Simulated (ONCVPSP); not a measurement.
# Pseudopotential generation for actinium (Ac): ONCV, PBE, scalar-relativistic.

Input for ONCVPSP 4.0.1:

```
# ATOM AND REFERENCE CONFIGURATION
# atsym  z   nc   nv     iexc    psfile
  Ac 89.00   12    5        4      upf
#
#   n    l    f
    1    0    2.00
    2    0    2.00
    2    1    6.00
    3    0    2.00
    3    1    6.00
    3    2   10.00
    4    0    2.00
    4    1    6.00
    4    2   10.00
    4    3   14.00
    5    0    2.00
    5    1    6.00
    5    2   10.00
    6    0    2.00
    6    1    6.00
    6    2    1.00
    7    0    2.00
#
# PSEUDOPOTENTIAL AND OPTIMIZATION
# lmax
    3
#
#   l,   rc,      ep,       ncon, nbas, qcut
    0    2.20    0.00    3    6    4.50
    1    0.80    0.00    3    7   10.50
    2    1.75    0.00    4    8    9.90
    3    1.90    0.09    4    8    6.00
#
# LOCAL POTENTIAL
# lloc, lpopt,  rc(5),   dvloc0
    4    5    0.55    0.00
#
# VANDERBILT-KLEINMAN-BYLANDER PROJECTORs
# l, nproj, debl
    0    2    0.80
    1    2    2.90
    2    2    1.50
    3    1    3.70
#
# MODEL CORE CHARGE
# icmod, fcfact, rcfact
    3    4.75    1.45
#
# LOG DERIVATIVE ANALYSIS
# epsh1, epsh2, depsh
   -4.00    5.00    0.02
#
# OUTPUT GRID
# rlmax, drl
    6.00    0.01
#
# TEST CONFIGURATIONS
# ncnf
    4
# nvcnf
#   n    l    f
    5
    5    2   10.00
    6    0    2.00
    6    1    6.00
    6    2    1.00
    7    0    1.00
#
    5
    5    2   10.00
    6    0    2.00
    6    1    6.00
    6    2    1.00
    7    0    0.00
#
    5
    5    2   10.00
    6    0    2.00
    6    1    6.00
    6    2    0.00
    7    0    0.00
#
    5
    5    2   10.00
    6    0    2.00
    6    1    6.00
    6    2    1.00
    7    0    1.50
#
```

Command:

```bash
oncvpsp.x < Ac.dat > Ac.out
```

Output (shortened: citation, most of the input echo, consistency checks and plot data are left out):

```
[... start of the log left out ...]

WARNING wellstate: localized bound state found for n= 5 l= 3
WARNING this state with energy  0.00110515
WARNING will be used for the first projector

Calculating optimized projector #   1

 for l=   3

    Fraction of norm inside rc  0.546823
    Optimizing pswf for qcut=   5.99 a_B^-1,  ecut=  17.95 Ha
    Residual kinetic energy error=  1.16D-02 Ha

    Energy error per electron        Cutoff
         Ha          eV             Ha
         0.01000     0.27211       18.70
         0.00100     0.02721       66.35
         0.00010     0.00272      117.66

Construct Vanderbilt / Kleinmman-Bylander projectors

B matrix Hermiticity error, ll=   0
   1   2    1.1430E-04

  Orthonormal projector coefficients  2.4107E+01  1.7341E+00

B matrix Hermiticity error, ll=   1
   1   2    3.3471E-04

  Orthonormal projector coefficients  5.3562E+01  1.0865E+01

B matrix Hermiticity error, ll=   2
   1   2    4.0752E-04

  Orthonormal projector coefficients  1.1263E+02  8.1441E+00
oncvpsp: lschvkbb ERROR   2   1 100
```

The run stopped because the bound-state solver with the separable projectors failed.

The run took about 1.8 s on one core of a shared server CPU.
